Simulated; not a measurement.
The numbers below are computed, except where a source is named.
Question: Species: the protactinium ion Pa4+. Configuration: [Rn] 5f1. Code: a radial shooting solver on a logarithmic mesh with Libxc functionals. Model: non-relativistic Kohn-Sham, PBE, spin-unpolarised, spherical densities, point nucleus; relativity is left out, which matters for an element this heavy. Some entries of the table are withheld. Estimate them.

orbital  occ.  eigenvalue (hartree)  <r^2> (bohr^2)  r(max) (bohr)
1s          2             -3609.937       0.0003689        0.01103
2s          2             -625.5956        0.005671        0.05972
2p          6             -605.0325        0.004165        0.04623
3s          2             -157.9753         0.03424         0.1616
3p          6             -147.9505         0.03126         0.1514
3d         10             -129.2265         0.02368         0.1181
4s          2             -40.54981          0.1548         0.3530
4p          6             -35.94750          0.1556            (1)
4d         10             -27.37698          0.1551         0.3375
4f         14             -15.53291          0.1481            (2)
5s          2              -9.88831          0.6605         0.7299
5p          6              -8.12574          0.7230         0.7534
5d         10              -5.05783          0.9094         0.8129
6s          2              -2.54984           3.064          1.547
6p          6              -2.02785           3.712          1.679
5f          1              -1.64351           1.899          1.015

Answer: 
(1) 4p r(max) (bohr): 0.3498
(2) 4f r(max) (bohr): 0.2875

The run behind this took 0.12 s on one thread (processor not recorded).
